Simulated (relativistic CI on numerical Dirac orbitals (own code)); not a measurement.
Method of calculation: Dirac-Coulomb-Breit CI, KLI orbitals optimised for each configuration, model QED, unscaled Slater integrals (own radial code, finite nucleus).

The strongest absorption lines from the ground level of an ion, among the configurations computed and to levels below about 629 eV (vacuum wavelength in Å, gf): 22.309 (0.016), 25.629 (0.31), 26.752 (6.6), 27.922 (1.5), 29.345 (4.7e-05), 29.756 (3.9e-05), 34.579 (1.2e-05), 35.105 (6.3e-06).

Task: Which ion is it?
A. Cn⁵⁴⁺
B. Hs⁵⁰⁺
C. Cm³⁸⁺
D. Rf⁴⁶⁺

Result: D. Rf⁴⁶⁺ has 58 electrons and the ground level 4s2 4p6 4d10 4f12 3H_6; the strongest line goes to 4s2 4p6 4d9 4f13 3G°_5. The pattern of lines fixes the number of electrons, and along that sequence the line energies rise steadily with the charge (about as its square where n changes within one kind of shell, about linearly where n is kept but much faster in heavy ions where fine structure, which grows about as Z⁴, sets the gap, and irregularly where shells cross), which fixes Z. Configurations outside the model, such as inner-shell arrays, can give stronger lines. At this charge energies of transitions that change n are usually good to better than 1 %, and those within a shell (Δn = 0) to a few per cent.

LS names give the leading component of a level, which can be under half, so a name can repeat, a term be missing and a line seem to break the LS rules.

Cost: the run behind this took 2.4 s (wall time) on one thread (processor not recorded).
